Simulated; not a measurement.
Reactions of `C[SiH]([SiH3])BO`.

Calculated with an electronic-structure code (gas phase, PBE0-D4/def2-TZVP geometries, no zero-point term in ΔE). CCSD(T)/CBS adds triple-zeta CCSD(T) − MP2 to the extrapolated MP2 energy (def2 sets, frozen cores). This one scheme is used for every species. Double bonds are as drawn, so ΔE can hold a change between cis and trans. Functionals use def2-TZVPP. B3LYP here is the variant with VWN-RPA as its local correlation; programs differ in this. No spin–orbit coupling; open shells (•) take unrestricted orbitals. Each species was taken in one conformer, which may not be the lowest.

| reaction | HF/CBS(def2) (eV) | B3LYP-D4 (eV) |
| --- | --- | --- |
| `C[SiH]([SiH3])BO` → `[BH]O`• + `C[SiH][SiH3]`• | 2.62 | 3.54 |
| `C[SiH]([SiH3])BO` + PH₃ → `[SiH3]P` + `C[SiH2]BO` | -0.22 | -0.11 |
| `C[SiH]([SiH3])BO` + `[CH3][Al]([OH])[SiH3]` → `[CH3][Al]([SiH3])[O][SiH3]` + `C[SiH2]BO` | -1.45 | -1.06 |
| `C[SiH]([SiH3])BO` → `C[SiH2]BO` + `[SiH2]` | 2.19 | 2.48 |
| `C[SiH]([SiH3])BO` + H₂ → `B[SiH](C)[SiH3]` + H₂O | 1.10 | 1.29 |
| `C[SiH]([SiH3])BO` → `C[SiH2]OB[SiH3]` | -1.21 | -0.89 |
| `C[SiH]([SiH3])BO` + `NBN` → `C[SiH]([SiH3])BN` + `NBO` | -0.30 | -0.34 |
| `C[SiH]([SiH3])BO` + `C/N=C(\C)O` → `C/N=C(\C)BO` + `C[SiH](O)[SiH3]` | -1.35 | -1.19 |
| `C[SiH]([SiH3])BO` + H₂O → `C[SiH](O)BO` + SiH₄ | -1.15 | -0.84 |
| `C[SiH]([SiH3])BO` → `BOC([SiH3])[SiH3]` | 0.83 | 0.97 |

**Question.** Give the CCSD(T)/CBS values in the same order. (Estimate.)

**Answer.** Computed: 3.73, -0.14, -1.06, 2.51, 1.23, -0.89, -0.34, -1.29, -0.80, 1.03 eV.

Largest T1 diagnostic: 0.016, for `[BH]O`•.

Wall times of runs on species here (2 to 15 atoms): PBE0-D4/def2-TZVPP single point (22 runs), 0.05 to 5.5 s each; B3LYP-D4/def2-TZVPP single point (22 runs), 0.1 to 8.5 s each; CCSD(T)/def2-TZVPP single point (22 runs), 0.1 s to 17 min each; PBE0-D4/def2-TZVP vibrational analysis (21 runs), 0.15 s to 4 min each. They ran on 2 to 4 threads of various AMD EPYC, Arm Neoverse and Intel Xeon processors (where recorded). Some hosts were shared, so the times are rough. The program was a development build.
